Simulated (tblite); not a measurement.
C4H5B.
Numbering: `[BH:1]1[CH:2]=[CH:3][CH:4]=[CH:5]1` (hydrogens: H6 on B1; H7 on C2; H8 on C3; H9 on C4; H10 on C5)

Computed with GFN2-xTB (tblite), gas phase: L-BFGS steps from a force-field or distance-geometry start until the largest atomic force falls under 0.01 eV/Å.

Step 5: E = -333.3839 eV
```
atom  x, y, z in Å  |  force x, y, z in eV/Å
B1     -0.0847    1.2968    0.1321    0.050   0.039   0.010
C2     -1.2337    0.2601   -0.1335   -0.044  -0.067  -0.011
C3     -0.6798   -0.9558   -0.1990    0.032  -0.049   0.032
C4      0.8010   -0.8807    0.0010   -0.007  -0.005  -0.027
C5      1.1952    0.3832    0.1948    0.021  -0.046   0.001
H6     -0.1613    2.4524    0.2531    0.002   0.021   0.003
H7     -2.2917    0.4362   -0.2463    0.001  -0.064  -0.012
H8     -1.1991   -1.8947   -0.3634    0.178   0.143   0.022
H9      1.4387   -1.7582   -0.0209   -0.191   0.100  -0.002
H10     2.2244    0.6653    0.3596   -0.042  -0.072  -0.015
```

Step 6: E = -333.3866 eV
```
atom  x, y, z in Å  |  force x, y, z in eV/Å
B1     -0.0840    1.3005    0.1325    0.019   0.013   0.005
C2     -1.2366    0.2596   -0.1330    0.044  -0.054  -0.005
C3     -0.6790   -0.9554   -0.1990    0.036   0.058   0.054
C4      0.7997   -0.8793    0.0023   -0.019   0.075  -0.038
C5      1.1979    0.3846    0.1943   -0.061  -0.079  -0.002
H6     -0.1612    2.4595    0.2539    0.007  -0.069  -0.007
H7     -2.2957    0.4304   -0.2479    0.025  -0.045  -0.006
H8     -1.1905   -1.8959   -0.3629    0.116   0.090   0.008
H9      1.4293   -1.7598   -0.0225   -0.116   0.062   0.009
H10     2.2287    0.6604    0.3597   -0.052  -0.051  -0.017
```

Problem. Estimate the geometry and energy of step 7. (The exact step hangs on the optimiser's Hessian estimate; all steps are aligned on step 6, rigid shifts and turns removed.)

Solution. E = -333.3881 eV, largest force 0.103 eV/Å
```
atom  x, y, z in Å  |  force x, y, z in eV/Å
B1     -0.0832    1.3025    0.1328   -0.005  -0.014   0.000
C2     -1.2371    0.2580   -0.1328   -0.004   0.103   0.006
C3     -0.6777   -0.9535   -0.1980    0.050  -0.020   0.038
C4      0.7983   -0.8777    0.0023   -0.024   0.070  -0.035
C5      1.1986    0.3845    0.1941   -0.065  -0.013   0.005
H6     -0.1610    2.4624    0.2543    0.009  -0.097  -0.011
H7     -2.2976    0.4263   -0.2488    0.062  -0.039   0.002
H8     -1.1833   -1.8949   -0.3625    0.067   0.040  -0.001
H9      1.4216   -1.7594   -0.0232   -0.047   0.006   0.011
H10     2.2301    0.6566    0.3594   -0.043  -0.035  -0.016
```

The energy changes by -0.0015 eV. The first-order estimate −F·Δx gives -0.0023 eV and the mean of the old and new forces, exact on a quadratic surface, -0.0015 eV. The step makes an angle of 52° with the force vector and moves no atom by more than 0.008 Å.

What follows is the cost of the whole relaxation. Time: under 0.1 s of wall time. Hardware: one thread, Arm Neoverse N1 (aarch64), shared host with 64 logical CPUs at a one-minute load of 52.
